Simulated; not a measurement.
C2H2BrF can be A, `C=C(F)Br`, or B, `F/C=C/Br`.

Program: an electronic-structure code. Geometries: PBE0-D4/def2-TZVP. ΔE: electronic, gas phase. CBS: MP2 limit from def2 TZ/QZ plus the TZ coupled-cluster correction, frozen cores. Functionals use def2-TZVPP. For Br outer-core shells are correlated without core-valence functions, which leaves a few kJ/mol of doubt a bond. Scalar relativity is left out up to krypton.

(1) Which is lower in electronic energy at CCSD(T)/CBS, and by how much? (Best estimate.)

(2) Give E(B) − E(A) in kJ/mol with MP2/def2-TZVPP, HF/def2-TZVPP, PBE-D4, BLYP-D4, ωB97M-V, CCSD(T)/def2-TZVPP, CCSD(T)/def2-SVP. (Best estimate.)

Largest T1 diagnostic: 0.010.

Results:

(1) Computed: A, by 5.8 kJ/mol.

(2) Computed: MP2/def2-TZVPP 7.4, HF/def2-TZVPP 0.1, PBE-D4 9.7, BLYP-D4 8.7, ωB97M-V 7.5, CCSD(T)/def2-TZVPP 5.5, CCSD(T)/def2-SVP 4.1. None reverses the order clearly.

In def2-TZVPP, CCSD(T) changes the Hartree–Fock value by +5.4 kJ/mol (the triples alone add +1.1 kJ/mol) and MP2 changes it by +7.3 kJ/mol. Leaving LDA and LC-ωPBE aside and taking each functional with its dispersion term where it has one, the values, not all of them listed here, spread over 6.4 kJ/mol, from BHLYP-D4 to r2SCAN-D4. LDA lies +3.7 kJ/mol from PBE without D4.

Wall times of runs on species here (6 atoms): BLYP-D4/def2-TZVPP single point (2 runs), 2.1 to 3.4 s each; PBE0-D4/def2-TZVPP single point (2 runs), 3.6 to 4.6 s each; B97M-V/def2-TZVPP single point (2 runs), 11 to 13 s each; PBE0-D4/def2-TZVP vibrational analysis, 92 s. They ran on 2 threads of Arm Neoverse V1 (where recorded). Some hosts were shared with other jobs. The program was a development build.
